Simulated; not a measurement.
System: SiH₃Se, charge 0, doublet. SiH3Se (SMILES [SiH3][Se], doublet).
B3LYP-D3(BJ)/def2-TZVP minimum from the program:
```
Si
H 1 1.4797
H 1 1.4797 2 109.36
H 1 1.4831 2 109.78 3 -120.50
Se 1 2.2806 2 111.66 3 124.08
```
Charge 0, spin multiplicity 2.

Total energies in def2-TZVPP, 13 correlated electrons, 19 frozen orbitals. Open shells are spin-unrestricted; no spin-orbit coupling. Cores are frozen in correlated methods (noble-gas shells, and filled d and f shells in the p block). No relativity.

| method | program | energy (Eh) | minus CCSDT(Q) (mEh) |
|---|---|---|---|
| HF | unnamed code | -2690.54400 | 305.25 |
| MP2 | unnamed code | -2690.79684 | 52.41 |
| CCSD | unnamed code | -2690.83713 | 12.12 |
| CCSD(T) | unnamed code | -2690.84751 | 1.75 |
| CCSDT(Q) | unnamed code | -2690.84925 | 0.00 |

Rough core times of the program's runs on a shared machine: CCSD(T) 2 min, CCSDT(Q) 60 min.
